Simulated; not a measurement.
Species: the seaborgium ion Sg+. Configuration: [Rn] 5f13 6d4 7s1 7p1 (not the ground configuration).

All-electron calculation, Dirac Kohn-Sham, LDA (Slater exchange, Perdew-Wang correlation), spin-unpolarised, spherical densities, point nucleus; open shells fill j = l - 1/2 first. Program: a radial shooting solver on a logarithmic mesh with Libxc functionals.

Energy parts (eV):
total: -1110414.76
kinetic: 1518302.67
electron-nucleus: -3013548.74
Hartree: 401416.90
exchange-correlation: -16585.59

Orbitals (lengths in bohr, moments of r in powers of bohr; <r^-3> diverges for s and p1/2; r(90%) holds 90 % of the orbital's charge):
orbital  occ.  eigenvalue (eV)      <r^2>  <r^-3>   <1/r>  r(90%)  small-component weight
1s1/2       2        -165836.2  0.0001689       -   165.6  0.0205                1.81e-01
2s1/2       2        -32829.92   0.002429       -   43.40  0.0715                4.39e-02
2p1/2       2        -31765.61   0.001612       -   43.11  0.0610                4.40e-02
2p3/2       4        -23777.94   0.002765   59850   26.91  0.0775                3.45e-02
3s1/2       2        -8659.129    0.01593       -   15.36   0.174                1.53e-02
3p1/2       2        -8182.477    0.01409       -   15.20   0.167                1.53e-02
3p3/2       4        -6274.870    0.02009   15830   10.88   0.197                1.24e-02
3d3/2       4        -5577.492    0.01480    2857   10.78   0.175                1.24e-02
3d5/2       6        -5230.901    0.01634    1994   10.07   0.183                1.17e-02
4s1/2       2        -2399.374    0.07209       -   6.552   0.362                5.86e-03
4p1/2       2        -2177.733    0.07071       -   6.417   0.361                5.75e-03
4p3/2       4        -1646.201    0.09559    4508   4.939   0.418                4.65e-03
4d3/2       4        -1313.252    0.09174   788.0   4.772   0.417                4.43e-03
4d5/2       6        -1223.022    0.09901   531.4   4.519   0.432                4.20e-03
4f5/2       6        -784.3223    0.08681   141.7   4.297   0.419                3.85e-03
4f7/2       8        -758.4188    0.09007   129.7   4.202   0.426                3.76e-03
5s1/2       2        -594.8890     0.2853       -   3.005   0.711                2.14e-03
5p1/2       2        -500.5041     0.3006       -   2.884   0.734                2.03e-03
5p3/2       4        -354.4499     0.4057    1230   2.310   0.853                1.59e-03
5d3/2       4        -220.5382     0.4724   189.6   2.099   0.933                1.36e-03
5d5/2       6        -199.3351     0.5125   125.0   1.994   0.972                1.27e-03
5f5/2       6         -46.3346     0.8303   21.83   1.563    1.29                8.23e-04
5f7/2       7         -42.5055     0.8763   19.50   1.521    1.33                7.87e-04
6s1/2       2        -104.4275      1.279       -   1.288    1.51                5.73e-04
6p1/2       2         -73.6200      1.525       -   1.167    1.67                4.82e-04
6p3/2       4         -47.1969      2.251   206.7  0.9202    2.04                3.27e-04
6d3/2       4         -14.7846      4.578   16.99  0.6476    3.02                1.61e-04
6d5/2       0         -12.9735      5.261   10.34  0.6020    3.25                1.39e-04
7s1/2       1         -15.4227      8.267       -  0.4682    3.92                8.67e-05
7p1/2       1          -9.5518      12.28       -  0.3808    4.82                5.66e-05
7p3/2       0          -7.0207      18.24   20.02  0.3078    5.85                3.83e-05

The highest occupied level is 7p1/2 at -9.552 eV. The configuration is held as typed, so some empty levels lie below it. The density falls to 0.001 e/bohr^3 at r = 4.56 bohr. Summed over all electrons, <r^2> = 75.54 bohr^2, which gives a Langevin (diamagnetic) susceptibility term of -59.8 x 10^-6 cm^3/mol.

The run behind this took 0.25 s of wall time on one thread (processor not recorded).
